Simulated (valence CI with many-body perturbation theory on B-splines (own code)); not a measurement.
Values are calculated unless marked as measured or tabulated.
Lr³¹⁺: what each term of the Hamiltonian does

Level of theory: valence CI with perturbative core correlation (CI+MBPT): four valence electrons over a frozen Dirac-Fock core [Xe] 4f14, a basis of 9 s, 9 p, 10 d, 8 f, 5 g, 3 h, 1 i functions for each j, with the one-electron correlation potential Σ1 (screened to all orders), the two-electron term Σ2, the three-electron term Σ3, Breit, model QED; selected single and double excitations, second order for the rest (own B-spline code, finite nucleus).

The last digits are not significant, and no measured levels were compared; by estimate large intervals hold to a few tenths of a per cent, small ones and those within an open d or f shell to about a per cent. The list stops below the first excitations out of the core. Only levels of the ground parity were solved; by the run's estimate the other parity begins above the list, which can be wrong where configurations are misplaced.

Each rung adds one term. CI alone is the Dirac-Coulomb CI over the frozen core; QED comes last and gives the full result, which names the levels. Energies are above (5d3/2^4) J=0 on the same rung, in cm⁻¹.

Levels are named by their leading jj configuration (3d3/2^4 stands for four electrons in 3d with j = 3/2), which in mixed levels can hold well under half, so a name can repeat and another be missing. Letters in brackets count levels of one name in rising energy.

| Level | CI alone | + Σ1 | + Σ2 | + Σ3 | + Breit | Full |
| --- | --- | --- | --- | --- | --- | --- |
| (5d3/2^3 5d5/2) J=1 | 165462 | 167156 | 167798 | 168137 | 165462 | 165891 |
| (5d3/2^3 5d5/2) J=4 | 197359 | 199086 | 197662 | 197582 | 194595 | 195024 |
| (5d3/2^3 5d5/2) J=2 | 201350 | 203112 | 202391 | 202366 | 199500 | 199940 |
| (5d3/2^3 5d5/2) J=3 | 209329 | 211085 | 209540 | 209342 | 206471 | 206907 |
| (5d3/2^2 5d5/2^2) J=2 [a] | 351974 | 355323 | 356252 | 356500 | 351224 | 352070 |
| (5d3/2^2 5d5/2^2) J=0 [a] | 351184 | 354565 | 356568 | 356566 | 351312 | 352167 |
| (5d3/2^2 5d5/2^2) J=4 [a] | 361581 | 364996 | 364925 | 365150 | 359558 | 360418 |
| (5d3/2^2 5d5/2^2) J=3 [a] | 363927 | 367338 | 367218 | 367238 | 361767 | 362625 |
| (5d3/2^2 5d5/2^2) J=5 | 376510 | 379932 | 378356 | 378299 | 372562 | 373417 |
| (5d3/2^2 5d5/2^2) J=1 | 383016 | 386446 | 386749 | 386576 | 381170 | 382032 |
| (5d3/2^2 5d5/2^2) J=6 | 386164 | 389605 | 387136 | 387172 | 381216 | 382073 |
| (5d3/2^2 5d5/2^2) J=3 [b] | 391727 | 395131 | 394150 | 393873 | 388360 | 389213 |
| (5d3/2^2 5d5/2^2) J=4 [b] | 395962 | 399400 | 398142 | 397510 | 391817 | 392678 |
| (5d3/2^2 5d5/2^2) J=2 [b] | 396767 | 400196 | 399720 | 399381 | 393857 | 394717 |
| (5d3/2^2 5d5/2^2) J=2 [c] | 423085 | 426508 | 427517 | 426893 | 421521 | 422380 |
| (5d3/2^2 5d5/2^2) J=4 [c] | 436567 | 440020 | 437963 | 437252 | 431699 | 432564 |
| (5d3/2^2 5d5/2^2) J=2 [d] | 462982 | 466472 | 465260 | 464030 | 458601 | 459473 |
| (5d3/2^2 5d5/2^2) J=0 [b] | 497477 | 501039 | 501309 | 499851 | 494476 | 495366 |
| (5d3/2 5d5/2^3) J=4 [a] | 547622 | 552695 | 554218 | 554119 | 545982 | 547264 |

How does the ionisation energy move along the ladder, and which term matters most?

CI alone 982.17, + Σ1 984.65, + Σ2 986.42, + Σ3 986.41, + Breit 985.65, + QED 985.74 eV. The largest step is Σ1, 2.48 eV. NIST lists 985 ± 4 eV (theoretical).

Time and hardware: the run behind this took 4.5 min (wall time) on one thread of Intel Xeon Platinum 8259CL (Skylake/Cascade Lake). The host was shared with other jobs.
